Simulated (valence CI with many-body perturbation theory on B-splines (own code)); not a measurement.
Values are calculated unless marked as measured or tabulated.
**Rf XXXIV: what the settings do**

Level of theory: relativistic CI+MBPT: three valence electrons over a frozen Dirac-Fock core [Xe] 4f14, radial functions for each j: 6 s, 6 p, 5 d, 5 f, 1 g, with the one-electron correlation potential Σ1, the two-electron term Σ2, the three-electron term Σ3, Breit, model QED; selected CI, second order for the rest, scaled by the run's own slope (own B-spline code, finite nucleus).

The last digits are not significant, and no measured levels were compared; by estimate large intervals hold to a few tenths of a per cent, small ones and those within an open d or f shell to about a per cent. Only levels of the ground parity were solved; by the run's estimate the other parity begins above the list, which can be wrong where configurations are misplaced.

The reference run has the lowest level (5d3/2^3) J=3/2 and an ionisation energy of 1074.80 eV. Its largest variational space holds 2288 state functions.

Levels are named by their leading jj configuration (3d3/2^4 stands for four electrons in 3d with j = 3/2), which in mixed levels can hold well under half, so a name can repeat and another be missing. Letters in brackets count levels of one name in rising energy.

Changed runs:
A. core polarisation of operators on → off
B. three-electron term on → off
C. scale of Σ1 1 → 0
D. start configuration 5d3 → 5d4 (bad on purpose)

Excitation energies of the reference run in cm⁻¹, and shifts in cm⁻¹:

```tsv
Level	Reference	A	B	C
(5d3/2^2 5d5/2) J=5/2 [a]	183031	0	-76	-1713
(5d3/2^2 5d5/2) J=3/2	195321	0	-237	-1699
(5d3/2^2 5d5/2) J=7/2	207721	0	+102	-1736
(5d3/2^2 5d5/2) J=1/2	207930	0	-202	-1708
(5d3/2^2 5d5/2) J=9/2	207979	0	-35	-1721
(5d3/2^2 5d5/2) J=5/2 [b]	260543	0	+307	-1756
(5d3/2 5d5/2^2) J=7/2 [a]	386868	0	-46	-3411
(5d3/2 5d5/2^2) J=9/2	399041	0	-94	-3437
(5d3/2 5d5/2^2) J=3/2 [a]	407760	0	+86	-3417
(5d3/2 5d5/2^2) J=1/2	414491	0	-124	-3425
(5d3/2 5d5/2^2) J=5/2 [a]	415913	0	+285	-3396
(5d3/2 5d5/2^2) J=11/2	420984	0	+13	-3441
Ionisation energy (eV)	1074.80	0	+0.0051	-2.55
```

No effect on these energies: A.

Run D: It gave no result: the electrons of core and valence do not add up to the charge. The program said: "core and valence hold 72 electrons, the ion has 71".

Cost: 4 of the runs behind this took 41 to 46 s of wall time each, on one thread of Arm Neoverse V2. The hosts were shared, so the times are rough.
